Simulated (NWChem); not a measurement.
Species: C$_{2}$H$_{6}$BF$_{3}$O; SMILES of its parts COC.FB(F)F

```xyz
13

B      0.0000    -0.8473     0.0000
F      1.3571    -0.8785     0.0000
F     -0.5867    -1.2544     1.1479
F     -0.5867    -1.2544    -1.1479
C      0.0191     1.4993     1.1981
O     -0.3320     0.8152     0.0000
C      0.0191     1.4993    -1.1981
H      1.1107     1.6322     1.2570
H     -0.3301     0.8748     2.0267
H     -0.4892     2.4740     1.2143
H     -0.4892     2.4740    -1.2143
H      1.1107     1.6322    -1.2570
H     -0.3301     0.8748    -2.0267
```
Atoms are numbered in this order, from 1.

Program: NWChem. Pople sets run with spherical d functions. Structure relaxed at the PBE0/def2-SVP level. Atomic charges in e: unrestrained fits to the electrostatic potential beside Mulliken populations; buried atoms are poorly determined by the fit.

For level B3LYP/def2-SVP:

| Item | Result |
|---|---|
| ESP B1 | 0.85 |
| Mulliken B1 | 0.25 |
| Mulliken F2 | -0.18 |
| Mulliken F3 | -0.17 |
| Mulliken F4 | -0.17 |
| Mulliken C5 | 0.17 |

Question: What are these values for level Hartree-Fock/6-31G*?

Answer: ESP B1: 0.95
Mulliken B1: 1.27
Mulliken F2: -0.47
Mulliken F3: -0.46
Mulliken F4: -0.46
Mulliken C5: -0.21
